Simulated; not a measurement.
Program: an electronic-structure code.

Input:

```yaml
crystal:
  periodic: [false, false, false]
  atoms:
    - { symbol: O, position_ang: [0.010848, 1.251392, 0.010043] }
    - { symbol: Al, position_ang: [0.184235, -0.436541, 0.092561] }
    - { symbol: F, position_ang: [1.51063, -1.062866, 0.874349] }
    - { symbol: F, position_ang: [-0.916205, -1.493872, -0.576719] }
    - { symbol: H, position_ang: [-0.739709, 1.668288, -0.441634] }
basis:
  gaussian: { orbitals: def2-SVP }
hamiltonian:
  xc: pbe
  dispersion: d4
neb:
  order_check: false
  images: 0
  f_tol: 0.05
  max_iterations: 8
  final_atoms:
    - { symbol: O, position_ang: [-0.52907387, 1.08732402, -0.31813447] }
    - { symbol: Al, position_ang: [0.03684097, -0.4817894, 0.00286751] }
    - { symbol: F, position_ang: [1.44668662, -0.78182737, 0.83901043] }
    - { symbol: F, position_ang: [-0.85518827, -1.77457086, -0.54109861] }
    - { symbol: H, position_ang: [-0.04946645, 1.8772646, -0.02404485] }
  initial_path:
    images:
      - { positions_ang: [[0.010848, 1.251392, 0.010043], [0.184235, -0.436541, 0.092561], [1.51063, -1.062866, 0.874349], [-0.916205, -1.493872, -0.576719], [-0.739709, 1.668288, -0.441634]] }
      - { positions_ang: [[0.02542053, 1.27966351, 0.00979307], [0.1863043, -0.42972685, 0.09500985], [1.52897183, -1.07847661, 0.88764993], [-0.93270436, -1.48969281, -0.58831833], [-0.7581933, 1.64463376, -0.44553452]] }
      - { positions_ang: [[0.03999306, 1.30793502, 0.00954314], [0.1883736, -0.4229127, 0.09745869], [1.54731366, -1.09408721, 0.90095085], [-0.94920373, -1.48551362, -0.59991765], [-0.7766776, 1.62097951, -0.44943504]] }
      - { positions_ang: [[0.05456559, 1.33620654, 0.00929321], [0.1904429, -0.41609855, 0.09990754], [1.56565549, -1.10969782, 0.91425178], [-0.96570309, -1.48133443, -0.61151698], [-0.79516189, 1.59732527, -0.45333555]] }
      - { positions_ang: [[0.06913812, 1.36447805, 0.00904328], [0.1925122, -0.40928439, 0.10235639], [1.58399732, -1.12530843, 0.92755271], [-0.98220245, -1.47715525, -0.62311631], [-0.81364619, 1.57367102, -0.45723607]] }
      - { positions_ang: [[-0.08041488, 1.29518954, -0.07275116], [0.15359439, -0.42741065, 0.07748417], [1.54966965, -1.03943816, 0.90541714], [-0.95044891, -1.55150915, -0.60261188], [-0.62260126, 1.64956942, -0.34893827]] }
      - { positions_ang: [[-0.22996787, 1.22590104, -0.15454559], [0.11467659, -0.4455369, 0.05261195], [1.51534197, -0.9535679, 0.88328157], [-0.91869536, -1.62586305, -0.58210746], [-0.43155632, 1.72546781, -0.24064046]] }
      - { positions_ang: [[-0.37952087, 1.15661253, -0.23634003], [0.07575878, -0.46366315, 0.02773973], [1.4810143, -0.86769764, 0.861146], [-0.88694182, -1.70021695, -0.56160304], [-0.24051139, 1.80136621, -0.13234266]] }
      - { positions_ang: [[-0.52907387, 1.08732402, -0.31813447], [0.03684097, -0.4817894, 0.00286751], [1.44668662, -0.78182737, 0.83901043], [-0.85518827, -1.77457086, -0.54109861], [-0.04946645, 1.8772646, -0.02404485]] }
```

Run as:

```bash
$ dft run input.yaml --threads 1 --pin off --max-ram 2048MiB --backend cpu --events-out ev --progress --plain --runs-dir out
```

Question: What does the program answer?

Answer: The input was rejected before any iteration.

```
Error: 2 input errors — fix all and re-run
  1. invalid value for `neb.images`: must be ≥ 1; got 0
  2. invalid value for `neb.initial_path`: its number of entries is 9 where neb.images is 0 — a listed band holds both endpoints and every movable image in path order, neb.images + 2 = 2 entries, and is never re-spaced: set neb.images to 7, or list 2 entries
```

Timing: the PBE-D4/def2-SVP path search behind this (5 atoms in its input) lasted 0.03 s of wall time on one thread of Intel Xeon at 2.7 GHz. The host was shared, so the time is rough. The program was a development build.
